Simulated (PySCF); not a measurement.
## Spectroscopy problems

[PySCF 2.14: σ from GIAO-PBE0/pcSseg-1; spin–spin couplings from B3LYP/pcJ-1 (spin–dipole term left out of most H,H and C,H couplings); GFN2-xTB structure; no solvent model; a single conformation; non-relativistic; averaged over atoms made equivalent by symmetry, fast rotation or ring inversion]

References, each an isolated molecule treated in the same way: TMS for $^{1}$H, $^{13}$C. Multiplet labels drop J under 1 Hz and among equivalent protons, and merge close values. Unscaled 3J(H,H) run several per cent high. Where no couplings were computed, multiplicities follow the n + 1 count of equivalent neighbours, and m marks all less simple cases (inequivalent or close neighbours, rings, F or P nearby). One-bond C–F couplings are unscaled and too large by tens of Hz. Shifts are as computed. Against solution values, carbons near 30 ppm lie about +3 ppm off and those near 130 ppm about +5 ppm. Of 1211 compounds with measured shifts, 218 miss one by over three times the rms of a fit or turn the order of signals round; such compounds aren't used in these exercises.

Question: C9H9N. $^{1}$H NMR (300 MHz, computed): δ 6.93 (t, 1H), 5.30 (m, 1H), 5.21 (m, 1H), 3.33 (d, 2H), 2.74 (s, 1H), 1.90 (s, 3H). $^{13}$C{$^{1}$H} NMR (computed): δ 170.5, 150.6, 120.9, 119.7, 102.3, 89.7, 82.5, 46.8, 25.1. Give a structure.

Answer: `C(#C)/C(C#N)=C/CC(=C)C`. The formula gives 6 degrees of unsaturation (no ring in the answer). 9 carbon signals for 9 carbons: no two carbons are equivalent. Carbon types of the structure: 4 × C, 2 × CH, 2 × CH2, 1 × CH3, which accounts for all hydrogens. δC 150.6, 102.3: fully substituted alkene carbon; as expected for a trigonal carbon in a double bond. δC 119.7: nitrile carbon; typical of a nitrile. δC 89.7: terminal alkyne carbon; sp carbons lie upfield of alkene carbons because the cylindrical π system leaves one tensor component strongly shielded. δC 82.5: alkyne carbon; sp carbons lie upfield of alkene carbons because the cylindrical π system leaves one tensor component strongly shielded.

The data come from this structure; uniqueness wasn't tested.

Question: C4H3F2NO2. $^{1}$H NMR (300 MHz, computed): δ 6.72 (dd, J = 94.2, 72.7 Hz, 1H), 4.64 (dd, J = 3.3, 1.8 Hz, 1H), 2.95 (d, J = 1.8 Hz, 1H). $^{13}$C{$^{1}$H} NMR (computed): δ 122.4 (CH, dd, J = 328.9, 323.1 Hz), 118.9 (C), 79.0 (CH, d, J = 5.7 Hz), 39.7 (CH). Identify the compound.

Answer: SMILES N#C[C@@H]1O[C@@H]1OC(F)F. The formula gives 3 degrees of unsaturation (1 ring in the answer). 4 carbon signals for 4 carbons: no two carbons are equivalent. Carbon types of the structure: 1 × C, 3 × CH, which accounts for all hydrogens. δC 122.4: sp3 CH bonded to 2 F and O; 3 electronegative neighbours deshield it. δC 118.9: nitrile carbon; typical of a nitrile. δC 79.0, 39.7: epoxide ring carbon. δH 4.64, 2.95: hydrogen on an epoxide ring carbon; its carbon carries O, which withdraws density.

The data come from this structure; uniqueness wasn't tested.

Question: C9H9N. $^{1}$H NMR (300 MHz, computed): δ 6.78 (d, 1H), 6.24 (d, 1H), 2.09 (s, 3H), 1.72 (m, 2H), 1.42 (m, 2H). $^{13}$C{$^{1}$H} NMR (computed): δ 171.2 (C), 146.0 (CH), 137.4 (CH), 121.1 (C), 117.1 (C), 43.7 (C), 20.0 (CH2), 13.8 (CH3). Give a structure.

Answer: SMILES C1=CC(C#N)=C(C)C12CC2. Rings plus π bonds: 6 (2 rings in the answer). 8 carbon signals for 9 carbons: some carbons are equivalent by symmetry or fast rotation. Carbon types of the structure: 4 × C, 2 × CH, 2 × CH2, 1 × CH3, which accounts for all hydrogens. δC 171.2, 117.1: fully substituted alkene carbon. δC 146.0, 137.4: alkene CH; as expected for a trigonal carbon in a double bond. δC 121.1: nitrile carbon; this is the usual window of a C≡N carbon, which has no attached hydrogen. δH 6.78, 6.24: hydrogen on an alkene CH; olefinic region.

This is the structure that produced the data.

Wall-clock times: PBE0/pcSseg-1 NMR shielding (3 runs, 12 to 19 atoms), 39 to 40 s each; B3LYP/pcJ-1 indirect spin-spin coupling (12 atoms), 95 s. They ran on one thread of Arm Neoverse N1 (where recorded). Each time covers all that its run computed. Some hosts were shared with other jobs.
